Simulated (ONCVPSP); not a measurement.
## Building the ONCV potential for americium (Am) (PBE, scalar-relativistic).

- Element: Am (Z = 95)
- Generator: ONCVPSP 4.0.1
- Type: optimised norm-conserving Vanderbilt (ONCV)
- Functional: PBE
- Relativity: scalar-relativistic
- Frozen core: [Xe] 4f14
- Valence charge: 27
- Reference configuration: 5d10 5f6 6s2 6p6 6d1 7s2
- Partial waves: 6s+7s: rc 2.25 bohr, ncon 4, nbas 9, qcut 5.1 1/bohr, 3 projectors, debl 2.3 Ha; 6p: rc 1.95 bohr, ncon 5, nbas 8, qcut 4.6 1/bohr, 2 projectors, debl 1.1 Ha; 5d+6d: rc 1.40 bohr, ncon 4, nbas 8, qcut 11.3 1/bohr, 2 projectors; 5f: rc 1.05 bohr, ncon 4, nbas 7, qcut 10 1/bohr, 3 projectors, debl 2.2 Ha
- Local potential: polynomial inside 0.95 bohr (lpopt 5, dvloc0 0 Ha)
- Core correction: Teter function, fcfact 3, rcfact 1.8

All-electron outer shells of the reference configuration (PBE, scalar-relativistic, ld1.x):

```csv
shell,level (eV),outermost node (bohr),outermost maximum (bohr)
5p,-237.46,0.39,0.67
5d,-115.66,0.41,0.75
6s,-54.03,0.73,1.26
6p,-25.33,0.83,1.50
5f,-5.99,0.41,0.95
7s,-4.45,1.64,3.31
6d,-2.10,1.00,2.27
```

Calculated quality:

| Property | Result |
| --- | --- |
| Cutoffs needed | 156 Ha and 185 Ha (the cutoffs (Ha) at which the residual kinetic energy of the hardest occupied pseudo-wave falls to 1 and 0.1 mHa per electron) |
| Ghost test | ghosts flagged at negative energy: s at -304.4 eV, p at -170.8 eV, f at -1016.2 eV; GHOST(+) flagged for s at 231.1 eV, f at 443.1 eV; a true bound ghost makes a file unfit for plane-wave use |
| Largest excitation error | -48 meV (all-electron minus pseudo) for 5d10 5f7 6s2 6p6 6d0 7s2, out of 4 test configurations |
| rms error of d²Exc/dni dnj | 3.13 mHa without and 1.61 mHa with the model core |

Generation and tests took about 6.2 s on one core of a shared server CPU.
